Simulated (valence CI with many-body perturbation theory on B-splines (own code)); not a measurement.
Results of a calculation; reference values are marked as such.
# Basis-set convergence for Ac VIII

Method: configuration interaction combined with many-body perturbation theory (CI+MBPT): four valence electrons over a frozen Dirac-Fock core [Xe] 4f14 5d10, a basis of 9 s, 9 p, 8 d, 6 f, 3 g, 1 h functions for each j, with the one-electron correlation potential Σ1 (screened to all orders), the two-electron term Σ2, the three-electron term Σ3, Breit, model QED; selected single and double excitations, second order for the rest, scaled by the run's own slope (own B-spline code, finite nucleus).

No measured spectrum was set against this ion. As an estimate, levels hold to about 250 cm⁻¹ or 0.2 % of their energy and the worst to 1 %, as in measured heavy ions of charge 2 to 7; those with d or f electrons hold less well.

The reference run has the lowest level (6s^2 6p1/2^2) J=0 and an ionisation energy of 101.030 eV. Its largest variational space holds 20000 state functions.

Levels are named by their leading jj configuration (3d3/2^4 stands for four electrons in 3d with j = 3/2), which in mixed levels can hold well under half, so a name can repeat and another be missing. Letters in brackets count levels of one name in rising energy.

Changed runs:
A. basis 6 s, 6 p, 5 d, 3 f, 1 g
B. basis 5 s, 5 p, 4 d, 2 f

Excitation energies of the reference run in cm⁻¹, and shifts in cm⁻¹:

```tsv
Level	Reference	A	B
(6s^2 6p1/2 6p3/2) J=1	62710	-76	-325
(6s^2 6p1/2 6p3/2) J=2	69292	-13	-113
(6s^2 6p3/2^2) J=2	137658	-63	-296
(6s^2 6p3/2^2) J=0	154790	+60	+250
(5f5/2 6s^2 6p1/2) J=3	187432	+423	+1580
(5f7/2 6s^2 6p1/2) J=3	195835	+452	+1501
(6s 6p1/2^2 6p3/2) J=2	196856	-146	-546
(5f5/2 6s^2 6p1/2) J=2	197026	+589	+1916
(5f7/2 6s^2 6p1/2) J=4	198227	+589	+1968
(6s 6p1/2^2 6p3/2) J=1	218363	-20	-99
(6s 6p1/2 6p3/2^2) J=2 [a]	252550	-189	-768
(6s^2 6p1/2 6d3/2) J=2	255177	+14	-353
Ionisation energy (eV)	101.030	-0.029	-0.113
```

Cost: 3 timed runs behind this took 2.2 to 4.2 min of wall time each, on one thread of Arm Neoverse N1. The hosts were shared with other jobs, which can slow a run.
